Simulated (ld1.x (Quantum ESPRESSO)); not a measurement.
# Plane-wave convergence, PAW potential for ruthenium (Ru)

- Element: Ru (Z = 44)
- Generator: ld1.x (Quantum ESPRESSO) 7.5
- Type: PAW
- Functional: PBE
- Relativity: scalar-relativistic
- Frozen core: [Ar] 3d10
- Valence charge: 16
- Reference configuration: 4s2 4p6 4d7 5s1 5p0
- Partial waves: 4s (bound): rcut 1.08, rcutus 1.14 bohr; 5s (bound): rcut 1.08, rcutus 1.14 bohr; 4p (bound): rcut 1.85, rcutus 2.40 bohr; 5p (bound, empty): rcut 1.85, rcutus 2.40 bohr; 4d (bound): rcut 1.95, rcutus 2.10 bohr; 4d channel at 2.5 Ry: rcut 1.95, rcutus 2.10 bohr
- Local potential: all-electron potential smoothed inside 2.05 bohr (lloc = -1)
- Core correction: Bessel-smoothed model core inside 1.30 bohr
- Augmentation charge: BESSEL, radius 0.95 bohr

The pseudo-atom Hamiltonian at the reference potential is diagonalised in spherical Bessel functions j_l(qr) that vanish at 20 bohr, with q² up to the cutoff. All-electron valence levels (Ry): 4s -5.6131, 5s -0.3116, 4p -3.4115, 5p -0.0671, 4d -0.3824.

Problem. How do the lowest levels (Ry) of each channel move with the cutoff, and are there ghosts?

Solution.

```
cutoff (Ry)     s #1     s #2    s #3     p #1     p #2     d #1    f #1    f #2  Σ f·Δε (mRy)
          8  -5.3082  -0.2764  0.0120  -2.4379  -0.0646  -0.1896  0.1082  0.2307        7836.2
         15  -5.5860  -0.3090  0.0084  -3.4108  -0.0669  -0.3585  0.1082  0.2307         228.3
         25  -5.6111  -0.3105  0.0083  -3.4114  -0.0670  -0.3818  0.1082  0.2307           9.6
         40  -5.6119  -0.3115  0.0082  -3.4115  -0.0670  -0.3823  0.1082  0.2307           3.3
         55  -5.6128  -0.3115  0.0081  -3.4115  -0.0670  -0.3823  0.1082  0.2307           1.2
         80  -5.6130  -0.3116  0.0081  -3.4115  -0.0670  -0.3824  0.1082  0.2307           0.6
        400  -5.6133  -0.3116  0.0081  -3.4115  -0.0670  -0.3824  0.1082  0.2307           0.0
```

Result: no extra level below or beside the all-electron valence levels (s, p, d, f tested); 10 mRy is reached at 25 Ry and 1 mRy at 60 Ry.

Test run stopped at test 5 of 7 (negative rho).

Timing: the run behind this needed 2.1 s on one thread (processor not recorded).
